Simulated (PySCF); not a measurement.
**Electric field gradients and quadrupole coupling constants**

Species: C2H8O3SSi2.
Structure used (GFN2-xTB), in Å, numbered top down from 1:
```xyz
16
C2H8O3SSi2 angstrom
O     -1.4930    0.8193    0.9152
C     -2.1360    0.2864    0.0535
O     -3.2108    0.8302   -0.5092
C     -1.8107   -1.0741   -0.5165
O     -0.7806   -1.6932    0.1622
Si     0.5517   -1.0234    0.8029
S      1.3720    0.3592   -0.6253
Si     3.0713    1.1389    0.4123
H     -3.3782    1.7150   -0.1434
H     -2.7019   -1.7092   -0.4693
H     -1.5404   -0.9291   -1.5718
H      0.4269   -0.3924    2.1035
H      1.3841   -2.2156    0.8259
H      3.9153    0.0225    0.8223
H      2.6192    1.8874    1.5781
H      3.7035    1.9871   -0.5845
```

Field gradients from the PBE0/pcSseg-1 density (PySCF, non-relativistic), principal values in atomic units, ordered |Vxx| ≤ |Vyy| ≤ |Vzz|:

```tsv
atom	Vxx	Vyy	Vzz
O1	0.6211	0.8452	-1.4664
O3	-0.4495	-1.1870	1.6365
O5	-0.5258	-1.2303	1.7561
S7	0.3392	1.3627	-1.7019
```

Q: Find the asymmetry η = (Vxx − Vyy)/Vzz and the couplings χ = eQV/h (234.96 MHz × Q in barn × V in au), with Q(17O) = −0.0256 b, Q(33S) = −0.0678 b.

A: 
```csv
atom,environment,nucleus,η,χzz (MHz),χxx (MHz),χyy (MHz)
O1,acid carbonyl oxygen,17O,0.15,8.82,-3.74,-5.08
O3,acid hydroxyl oxygen,17O,0.45,-9.84,2.70,7.14
O5,silyl ether oxygen,17O,0.40,-10.56,3.16,7.40
S7,sulfur bonded to 2 Si,33S,0.60,27.11,-5.40,-21.71
```

The tensor is traceless: Vxx + Vyy + Vzz = 0.

Q: What is Vzz at O3 in SI units (1 au = 9.71736 × 10²¹ V/m²)?

A: 1.6365 au = 15.902 × 10²¹ V/m².

Q: What couplings would deuterons (Q(2H) = 0.00286 b) have in place of the hydrogens, at this geometry?

A: 
```csv
atom,bonded to,bond length (Å),Vzz (au),η,χzz (kHz)
H9,O3,0.972,0.4275,0.10,287
H10,C4,1.095,0.2884,0.06,194
H11,C4,1.099,0.2807,0.06,189
H12,Si6,1.451,0.1679,0.07,113
H13,Si6,1.454,0.1667,0.02,112
H14,Si8,1.458,0.1643,0.03,110
H15,Si8,1.457,0.1653,0.01,111
H16,Si8,1.453,0.1686,0.02,113
```

Isolated species at its GFN2-xTB geometry (one conformer only). GFN2-xTB bond lengths can be off by several hundredths of an ångström, more for odd bonds, and the gradients follow them. With so small a basis the couplings can be 20 % off.

Run time: the PBE0/pcSseg-1 NMR shielding run behind this (16 atoms in its input) took 42 s of wall time on one thread of Arm Neoverse V1, with a peak memory of 0.88 GiB. The host was shared, so the time is rough.
